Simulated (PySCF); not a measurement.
## Atomic charges by several schemes

[Cu(OH)2]- (charge -1 and singlet state).
Structure used (PBE0-D3(BJ)/def2-SVP), in Å, numbered top down from 1:
```xyz
5
CuH2O2 angstrom
Cu    -0.0025   -0.0012    0.0000
O      0.0063    0.0014    1.8297
H     -0.4054    0.8459    2.0511
O     -0.0120   -0.0042   -1.8297
H      0.4135   -0.8419   -2.0512
```

Density: PBE0/pcSseg-1 (pcSseg-2 on Cu) (PySCF); schemes: Mulliken, IAO, Hirshfeld and ESP-fitted. Isolated species at its PBE0-D3(BJ)/def2-SVP geometry, gas phase. The pcSseg-1 basis has no diffuse functions, a weakness for an anion. The HOMO energy is positive at this level (+0.04 eV), so the outermost electrons may be held by the finite basis alone.

Question: At which atom do the 4 schemes differ most?

Answer: At Cu1: from +0.031 (Hirshfeld) to +0.493 e (IAO), 0.462 e apart.

Question: Which atoms carry the lowest charge in the Mulliken, IAO, Hirshfeld and ESP-fitted schemes?

Answer: All schemes pick atoms of one kind: Mulliken O2 and O4 (-0.749); IAO O2 and O4 (-1.023); Hirshfeld O2 and O4 (-0.565); ESP-fitted O4 (-0.902).

Question: Which atoms carry the highest charge in the Mulliken, IAO, Hirshfeld and ESP-fitted schemes?

Answer: The schemes don't all agree: Mulliken H3 and H5 (+0.179); IAO Cu1 (+0.493); Hirshfeld H3 and H5 (+0.050); ESP-fitted H3 and H5 (+0.307).

Question: Give the atomic charges in each scheme.

Answer: In e:

```
atom                environment  Mulliken     IAO  Hirshfeld  ESP-fitted
 Cu1       copper bonded to 2 O    +0.140  +0.493     +0.031      +0.189
  O2  oxygen bonded to Cu and H    -0.749  -1.023     -0.565      -0.901
  H3             hydrogen on O2    +0.179  +0.277     +0.050      +0.307
  O4  oxygen bonded to Cu and H    -0.749  -1.023     -0.565      -0.902
  H5             hydrogen on O4    +0.179  +0.277     +0.050      +0.307
```

Mean size of the charges over all atoms: IAO 0.619 e, ESP-fitted 0.521 e, Mulliken 0.399 e, Hirshfeld 0.252 e. Each set sums to the total charge, -1, to within 0.001 e. The Hirshfeld scheme divides the density at each point in proportion to the densities of the neutral, spherically averaged free atoms.

Question: Sum the charges by element, for elements with more than one atom.

Answer: 
```csv
element,atoms,Mulliken,IAO,Hirshfeld,ESP-fitted
O,2,-1.499,-2.047,-1.130,-1.803
H,2,+0.359,+0.554,+0.099,+0.614
```

Question: How many electrons does the Mulliken scheme count on O4?

Answer: Z − q = 8 − (-0.749) = 8.749.

Timing: the PBE0/pcSseg-1 Cu:pcSseg-2 NMR shielding run behind this (5 atoms in its input) took 6.8 s of wall time on one thread (processor not recorded).
